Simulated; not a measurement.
`C[O][Y]([NH2])[NH2]` + `CN[SiH2]N` → `[NH2][Y]([NH2])[NH2]` + `CN[SiH2]OC`  (redistribution)

Calculated with an electronic-structure code (gas phase, PBE0-D4/def2-TZVP geometries, no zero-point term in ΔE). CCSD(T)/CBS adds triple-zeta CCSD(T) − MP2 to the extrapolated MP2 energy (def2 sets, frozen cores). DFT in def2-TZVPP. B3LYP here is the variant with VWN-RPA as its local correlation; programs differ in this. def2 core potentials past Kr. For Y outer-core shells are correlated without core-valence functions, which leaves a few kJ/mol of doubt a bond. One conformer a species, not always the lowest.

`C[O][Y]([NH2])[NH2]`:

Cartesian coordinates in Å:
```
C -1.272 2.313 0.325
O -0.609 1.111 0.150
Y 0.359 -0.654 -0.093
N -0.217 -2.393 1.046
N 1.988 -0.827 -1.496
H -1.805 2.345 1.285
H -0.576 3.163 0.305
H -2.014 2.479 -0.467
H 0.202 -3.315 0.997
H -0.956 -2.462 1.735
H 2.535 -1.658 -1.692
H 2.365 -0.101 -2.095
```

`CN[SiH2]N`:

Cartesian coordinates in Å:
```
C -1.802 0.634 -0.294
N -0.720 -0.164 0.234
Si 0.943 0.215 0.113
N 1.831 -1.246 0.190
H -2.605 0.003 -0.689
H -1.432 1.243 -1.122
H -2.242 1.317 0.443
H -1.001 -0.811 0.955
H 1.542 1.040 1.205
H 1.030 1.009 -1.149
H 2.745 -1.264 0.609
H 1.713 -1.976 -0.493
```

`[NH2][Y]([NH2])[NH2]`:

```xyz
10

N     1.413   -0.153   -1.617
Y     0.001   -0.001    0.001
N    -0.078    1.789    1.196
N    -1.335   -1.637    0.422
H     2.086    0.547   -1.908
H     1.541   -0.938   -2.245
H    -0.696    1.976    1.977
H     0.496    2.618    1.092
H    -2.038   -1.680    1.151
H    -1.390   -2.521   -0.069
```

`CN[SiH2]OC`:

Z-matrix (Å, degrees):
```
C
N 1 1.446
H 1 1.097 2 113.2
H 1 1.095 2 111.5 3 -122.0
H 1 1.093 2 109.3 3 119.7
Si 2 1.705 1 125.8 3 -101.3
H 2 1.008 1 113.8 3 64.7
O 6 1.647 2 117.4 1 85.9
H 6 1.490 2 105.3 1 -34.1
H 6 1.479 2 108.7 1 -157.1
C 8 1.406 6 122.5 2 -64.3
H 11 1.098 8 111.8 6 -49.6
H 11 1.096 8 111.4 6 71.8
H 11 1.092 8 108.6 6 -168.9
```

```tsv
level	ΔE (kcal/mol)	difference from CCSD(T)/CBS
PBE-D4	8.1	0.1
r2SCAN-D4	8.1	0.1
B3LYP-D4	7.9	-0.1
ωB97X-V	8.3	0.3
ωB97M-V	7.9	-0.1
B2PLYP	8.5	0.5
PBE	8.5	0.5
PBE0	8.6	0.6
B3LYP	8.6	0.6
HF/def2-TZVPP	8.3	0.3
MP2/def2-TZVPP	8.2	0.2
CCSD/def2-TZVPP	7.9	-0.1
SCS-MP2/def2-QZVPP	8.3	0.3
HF/CBS(def2)	8.5	0.5
MP2/CBS(def2)	8.4	0.4
CCSD/CBS(def2)	8.1	0.1
CCSD(T)/CBS	8.0	0
```

Largest T1 diagnostic among the species: 0.013.

CCSD(T)/CBS has its own doubt, a few kJ/mol and more with outer-core shells, so smaller differences from it don't rank the levels.

Wall-clock times of runs on species here (10 to 14 atoms): PBE0-D4/def2-TZVPP single point (4 runs), 1.9 to 8.5 s each on 2 to 4 threads, plus one NVIDIA H100 GPU for one of the runs; r2SCAN-D4/def2-TZVPP single point (4 runs), 2.9 to 13 s each on 2 to 4 threads, plus one NVIDIA H100 GPU for one of the runs; MP2/def2-QZVPP single point (4 runs), 3.7 to 82 s each on 2 to 4 threads, plus one NVIDIA H100 GPU for one of the runs; CCSD(T)/def2-TZVPP single point (4 runs), 3.6 s to 13 min each on 2 to 4 threads, plus one NVIDIA H100 GPU for one of the runs. They ran on various AMD EPYC and Arm Neoverse processors. The hosts and some GPUs were shared with other jobs. The program was a development build.
